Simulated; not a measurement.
Reactions of FGaH₄Si (`[F][GaH][SiH3]`).

Gas-phase electronic energies from the program, PBE0-D4/def2-TZVP geometries. CCSD(T)/CBS adds triple-zeta CCSD(T) − MP2 to the extrapolated MP2 energy (def2 sets, frozen cores). This one scheme is used for every species. Functionals use def2-TZVPP. Elements past krypton have def2 core potentials. For Br, Ga, Ge, I outer-core shells are correlated without core-valence functions, which leaves a few kJ/mol of doubt a bond. Scalar relativity is left out up to krypton. One conformer a species, not always the lowest.

| reaction | r2SCAN-D4 (kJ/mol) | CCSD/CBS(def2) (kJ/mol) | PBE0-D4 (kJ/mol) | B2PLYP (kJ/mol) | CCSD(T)/CBS(def2) (kJ/mol) |
| --- | --- | --- | --- | --- | --- |
| `[F][GaH][SiH3]` + `BS` → `B[S][GaH][SiH3]` + H–F | 16 | 5 | 4 | 21 | 2 |
| `[F][GaH][SiH3]` + NH₃ → `[NH2][GaH][SiH3]` + H–F | 51 | 40 | 45 | 52 | 38 |
| `[F][GaH][SiH3]` + HI → `[F][GaH][I]` + SiH₄ | -113 | -116 | -108 | -117 | -115 |
| `[F][GaH][SiH3]` + `OC(O)=S` → `OC(=S)O[SiH3]` + `[F][GaH2]` | -69 | -75 | -61 | -75 | -74 |
| `[F][GaH][SiH3]` + H₂ → `[F][GaH2]` + SiH₄ | 4 | -3 | 5 | -6 | 1 |
| `[F][GaH][SiH3]` + `C=O` → `O=[CH][GaH][F]` + SiH₄ | 42 | 44 | 48 | 38 | 43 |
| `[F][GaH][SiH3]` + `[CH3][Ge][OH]` → `[CH3][Ge][O][SiH3]` + `[F][GaH2]` | -72 | -80 | -63 | -81 | -77 |
| `[F][GaH][SiH3]` + `N[SiH](F)Br` → `F[SiH](Br)N[SiH3]` + `[F][GaH2]` | -28 | -34 | -22 | -33 | -33 |
| `[F][GaH][SiH3]` + `[CH3][GaH][Cl]` → `[SiH3][CH2][GaH][Cl]` + `[F][GaH2]` | 17 | 13 | 20 | 16 | 13 |
| `[F][GaH][SiH3]` + `OCS` → `OCS[SiH3]` + `[F][GaH2]` | -43 | -38 | -38 | -40 | -40 |

Largest T1 diagnostic: 0.016, for `OC(O)=S`.

Wall times of runs on species here (2 to 10 atoms): PBE0-D4/def2-TZVPP single point (23 runs), 0.05 to 6.5 s each on 2 to 4 threads; PBE0-D4/def2-TZVP vibrational analysis (21 runs), 0.15 s to 7.9 min each on 2 to 4 threads, plus one NVIDIA H100 GPU for one of the runs. They ran on various AMD EPYC, Arm Neoverse and Intel Xeon processors (where recorded). Some hosts and some GPUs were shared, so the times are rough. The program was a development build.
